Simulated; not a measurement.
Compare A (`S=C1C[SiH2]1`) with its isomer B (`C#C[SiH2]S`).

Gas-phase electronic energies from the program, PBE0-D4/def2-TZVP geometries. CCSD(T)/CBS is the MP2 limit (def2-TZVPP, def2-QZVPP) plus CCSD(T) − MP2 in def2-TZVPP, frozen cores. DFT in def2-TZVPP. One conformer a species, not always the lowest.

Which isomer does CCSD(T)/CBS put lower? Give the gap. (Estimate.)

The program gave: B, by 34.0 kcal/mol.

Give E(B) − E(A) in kcal/mol with r2SCAN-D4, CCSD(T)/def2-TZVPP, MP2/def2-TZVPP, HF/def2-TZVPP, BLYP-D4, CCSD(T)/def2-SVP, PBE-D4. (Estimate.)

The program gave: r2SCAN-D4 -27.8, CCSD(T)/def2-TZVPP -33.4, MP2/def2-TZVPP -34.3, HF/def2-TZVPP -43.7, BLYP-D4 -29.5, CCSD(T)/def2-SVP -30.1, PBE-D4 -23.7. None reverses the order clearly.

Does the order hold for the free energy at 298.15 K (harmonic terms from PBE0-D4)? (Estimate.)

The calculation gave: Yes: G(B) − G(A) = -36.0 kcal/mol, for one conformer each.

Largest T1 diagnostic: 0.017.

Leaving LDA and LC-ωPBE aside and taking each functional with its dispersion term where it has one, the values, not all of them listed here, spread over 11.0 kcal/mol, from BHLYP-D4 to PBE-D4. LDA lies +5.3 kcal/mol from PBE without D4. From r2SCAN to r2SCAN0 (25 % exact exchange), in def2-TZVPP and without D4, E(B) − E(A) moves by −1.4 kcal/mol.

Wall times of runs on species here (8 atoms): CCSD(T)/def2-SVP single point (2 runs), 2.2 to 2.6 s each; PBE-D4/def2-TZVPP single point (2 runs), 2.9 to 3.1 s each; MP2/def2-QZVPP single point (2 runs), 17 to 24 s each; PBE0-D4/def2-TZVP vibrational analysis (2 runs), 1.7 to 2 min each. They ran on 2 threads of Arm Neoverse V1 or Arm Neoverse V2. The hosts were shared, and the program was a development build.
